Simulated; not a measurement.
The numbers below are computed, except where a source is named.
Correlation energies from several functionals, in hartree. Species: As [Ar] 3d10 4s2 4p3; N [He] 2s2 2p3; P4+ [Ne] 3s1; Mn+ [Ar] 3d5 4s1. Level of theory: non-relativistic Kohn-Sham, exchange-only PBE, spin-polarised, spherical densities, point nucleus (a radial shooting solver on a logarithmic mesh with Libxc functionals). Every spin shell is full or empty, so the densities are truly spherical. Functionals are evaluated on that one density, not self-consistently.

functional,As,N,P4+,Mn+
PW92,-2.9249,-0.42535,-0.93616,-1.9958
PBEsol,-1.7823,-0.21347,-0.48240,-1.1680
LYP,-1.5555,-0.19201,-0.46519,-1.0386
P86,-1.7704,-0.19474,-0.46354,-1.1475
AM05,-2.6998,-0.37898,-0.84525,-1.8310
OP (B88),-1.4948,-0.19251,-0.45192,-0.99795
TPSS,-1.5583,-0.18231,-0.40818,-1.0135
revTPSS,-1.5834,-0.19064,-0.41733,-1.0316
SCAN,-1.5678,-0.17997,-0.40534,-1.0178
r2SCAN,-1.5790,-0.18102,-0.40918,-1.0259
Tao-Mo,-1.4836,-0.15112,-0.36904,-0.95338

Timing: 4 timed runs behind this took 0.08 to 0.17 s of wall time each, on one thread (processor not recorded).
